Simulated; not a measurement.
Computed with an electronic-structure code on PBE0-D4/def2-TZVP structures; ΔE is electronic, products minus reactants. CBS: MP2 limit from def2 TZ/QZ plus the TZ coupled-cluster correction, frozen cores. This one scheme is used for every species. Functionals use def2-TZVPP. B3LYP here is the variant with VWN-RPA as its local correlation; programs differ in this. HSE06 is defined as in plane-wave codes. One conformer a species, not always the lowest.

Consider the substitution at a C–C bond: `O=CC[SiH3]` + NH₃ → `NC[SiH3]` + `C=O`.

```csv
level,ΔE (kJ/mol),difference from CCSD(T)/CBS
LDA (SPW92),93.1,5.5
PBE-D4,86.9,-0.7
r2SCAN-D4,92.0,4.4
B97M-V,91.7,4.1
PBE0-D4,87.7,0.1
B3LYP-D4,84.3,-3.3
r2SCANh-D4,91.8,4.2
r2SCAN0-D4,91.5,3.9
HSE06-D4,87.6,0.0
BHLYP-D4,85.5,-2.1
CAM-B3LYP-D4,85.2,-2.4
ωB97X-V,85.0,-2.6
ωB97M-V,87.2,-0.4
B2PLYP,85.1,-2.5
PBE-QIDH,89.1,1.5
PBE,85.7,-1.9
revPBE,82.6,-5.0
BLYP,80.4,-7.2
r2SCAN,91.7,4.1
PBE0,86.6,-1.0
B3LYP,82.3,-5.3
r2SCANh,91.4,3.8
r2SCAN0,91.0,3.4
HSE06,86.5,-1.1
BHLYP,83.6,-4.0
CAM-B3LYP,84.0,-3.6
LC-ωPBE,86.4,-1.2
HF/def2-SVP,76.7,-10.9
MP2/def2-SVP,84.3,-3.3
CCSD/def2-SVP,78.1,-9.5
CCSD(T)/def2-SVP,79.2,-8.4
MP2/def2-TZVPP,90.0,2.4
SCS-MP2/def2-TZVPP,84.5,-3.1
CCSD/def2-TZVPP,84.7,-2.9
CCSD(T)/def2-TZVPP,86.1,-1.5
HF/def2-QZVPP,79.9,-7.7
MP2/def2-QZVPP,90.8,3.2
SCS-MP2/def2-QZVPP,85.3,-2.3
MP2/CBS(def2),91.5,3.9
CCSD/CBS(def2),86.1,-1.5
CCSD(T)/CBS,87.6,0
```

Largest T1 diagnostic among the species: 0.015.

Leaving LDA and LC-ωPBE aside and taking each functional with its dispersion term where it has one, the values, not all of them listed here, spread over 9.3 kJ/mol, from BLYP-D4 to r2SCAN-D4. LDA lies +7.4 kJ/mol from PBE without D4. In def2-TZVPP, CCSD(T) changes the Hartree–Fock value by +6.0 kJ/mol (the triples alone add +1.4 kJ/mol) and MP2 changes it by +9.9 kJ/mol. At CCSD(T), def2-SVP lies −8.4 kJ/mol from the extrapolated value and def2-TZVPP −1.5 kJ/mol.

CCSD(T)/CBS has its own doubt, a few kJ/mol and more with outer-core shells, so smaller differences from it don't rank the levels.

Wall-clock times of runs on species here (4 to 10 atoms): HSE06-D4/def2-TZVPP single point, 0.45 s; CAM-B3LYP-D4/def2-TZVPP single point (4 runs), 0.4 to 4.5 s each; B3LYP-D4/def2-TZVPP single point (4 runs), 0.5 to 6 s each; r2SCAN-D4/def2-TZVPP single point (4 runs), 0.75 to 7 s each; CCSD(T)/def2-QZVPP single point (2 runs), 7 to 10 s each; PBE0-D4/def2-TZVP vibrational analysis (4 runs), 4 s to 2.8 min each. They ran on 2 threads of various AMD EPYC and Arm Neoverse processors (where recorded). Some hosts were shared, so the times are rough. The program was a development build.
